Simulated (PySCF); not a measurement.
# Two-component Hartree-Fock for Fr⁷⁵⁺ (francium, charge +75)

Start: [Ne] 3s2. Calculated with PySCF 2.14 in an even-tempered Gaussian basis (17 s from 29 bohr⁻², ratio 2.4; 14 p from 38 bohr⁻², ratio 2.4; 4 d from 120 bohr⁻², ratio 2.6; 4 f from 180 bohr⁻², ratio 2.6): generalised Hartree-Fock with the X2C-1e Hamiltonian and a Gaussian nucleus; one run each with spin-orbit coupling (SO) switched off, then screened by Boettger's factors.

```json
{"spinor shell": "1s1/2", "electrons": "2", "ε, spin-free (eV)": "-108956.9", "ε, screened SO (eV)": "-108916.0", "weight of nominal j (screened SO)": "1.000", "rms radius, screened SO (bohr)": "0.0166"}
{"spinor shell": "2s1/2", "electrons": "2", "ε, spin-free (eV)": "-25593.8", "ε, screened SO (eV)": "-25583.6", "weight of nominal j (screened SO)": "1.000", "rms radius, screened SO (bohr)": "0.0661"}
{"spinor shell": "2p1/2", "electrons": "2", "ε, spin-free (eV)": "-22745.6", "ε, screened SO (eV)": "-24935.9", "weight of nominal j (screened SO)": "1.000", "rms radius, screened SO (bohr)": "0.0556"}
{"spinor shell": "2p3/2", "electrons": "4", "ε, spin-free (eV)": "-22745.6", "ε, screened SO (eV)": "-21941.8", "weight of nominal j (screened SO)": "1.000", "rms radius, screened SO (bohr)": "0.0641"}
{"spinor shell": "3s1/2", "electrons": "2", "ε, spin-free (eV)": "-10432.4", "ε, screened SO (eV)": "-10430.6", "weight of nominal j (screened SO)": "1.000", "rms radius, screened SO (bohr)": "0.159"}
```

```json
{"quantity": "E (hartree)", "spin-free": "-16674.75669", "screened SO": "-16719.16760"}
{"quantity": "M_J", "spin-free": "0", "screened SO": "0"}
{"quantity": "⟨J²⟩", "spin-free": "0.000", "screened SO": "0.000"}
{"quantity": "⟨L²⟩", "spin-free": "0.000", "screened SO": "0.073"}
{"quantity": "⟨S²⟩", "spin-free": "0.000", "screened SO": "0.073"}
```

Breit and QED terms are absent; they matter most for the inner s and p1/2 levels.

Densities and radii are taken from the X2C orbitals without a picture-change correction, which distorts them close to the nucleus.

Without spin-orbit coupling the j labels of p, d and f shells carry no meaning; the spin-free column gives the mean over the occupied spinors of each nl shell.
